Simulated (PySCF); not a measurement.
A series of substituents X on one scaffold: SiH2Cl-X. All species are isolated molecules in the gas phase. One relaxed conformer stands for each flexible species; it need not be the lowest. Strings in code marks are SMILES.

The vertical ionisation energy (Delta-SCF) from two functionals at the same geometries (PBE0-D4/def2-TZVP), both in PySCF: PBE-D3(BJ)/def2-TZVP and PBE0-D4/def2-TZVP. Delta-SCF ions had no search for a lower state. 

```tsv
species	PBE-D3(BJ)/def2-TZVP (eV)
X = fluoro (`Cl[SiH2]F`)	11.28
X = formyl (`O=C[SiH2]Cl` (O–C–Si–Cl torsion 180°))	9.42
X = acetyl	9.00
X = germyl (`Cl[SiH2][GeH3]`)	9.83
X = selanyl	9.50
X = methylamino (`CN[SiH2]Cl` (C–N–Si–Cl torsion 69°))	9.24
```

Task: What does PBE0-D4/def2-TZVP give for each?

Result: 
- X = fluoro (`Cl[SiH2]F`): 11.71
- X = formyl (`O=C[SiH2]Cl` (O–C–Si–Cl torsion 180°)): 9.71
- X = acetyl: 9.27
- X = germyl (`Cl[SiH2][GeH3]`): 10.14
- X = selanyl: 9.66
- X = methylamino (`CN[SiH2]Cl` (C–N–Si–Cl torsion 69°)): 9.44
Over these rows, drawn at random from the members with no instability flagged (it was tested for open shells, ions and some series alone), PBE minus PBE0-D4: mean -0.28 eV, from -0.43 eV to -0.16 eV.
